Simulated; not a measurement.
The sulfur ion S+, configuration [Ne] 3s2 3p3 (the NIST ground configuration). Method: Dirac Kohn-Sham, PBE, spin-unpolarised, spherical densities, point nucleus; open shells fill j = l - 1/2 first; computed with a radial shooting solver on a logarithmic mesh with Libxc functionals.

Normalised radial functions P(r) = r R(r) (large component), r in bohr:

r,1s1/2,2p3/2,3p3/2
0.003129,0.3783,0.0013,0.0004
0.004485,0.5292,0.0025,0.0007
0.006479,0.7388,0.0052,0.0015
0.009287,1.0099,0.0105,0.0031
0.01342,1.3624,0.0211,0.0062
0.01923,1.7754,0.0414,0.0121
0.02779,2.2329,0.0808,0.0236
0.03983,2.6377,0.1511,0.0440
0.05755,2.8747,0.2755,0.0801
0.08249,2.7817,0.4698,0.1359
0.1192,2.2692,0.7520,0.2152
0.1708,1.4700,1.0792,0.3011
0.2468,0.6724,1.3647,0.3568
0.3538,0.1962,1.4411,0.3129
0.5111,0.0284,1.2049,0.1065
0.7326,0.0017,0.7491,-0.2386
1.059,0.0000,0.3069,-0.6026
1.517,0.0000,0.0755,-0.7728
2.192,0.0000,0.0084,-0.6390
3.142,0.0000,0.0003,-0.3432
4.54,0.0000,0.0000,-0.1078
6.507,0.0000,0.0000,-0.0169

1s1/2: eigenvalue -2417.6 eV, 0 radial nodes, <r> = 0.0969 bohr, 90 % of the charge inside 0.173 bohr. 2p3/2: eigenvalue -167.79 eV, 0 radial nodes, <r> = 0.443 bohr, 90 % of the charge inside 0.738 bohr. 3p3/2: eigenvalue -16.746 eV, 1 radial node at r = 0.578 bohr, <r> = 1.90 bohr, 90 % of the charge inside 2.94 bohr.

The calculation behind this took 0.07 s of wall time on one thread (processor not recorded).
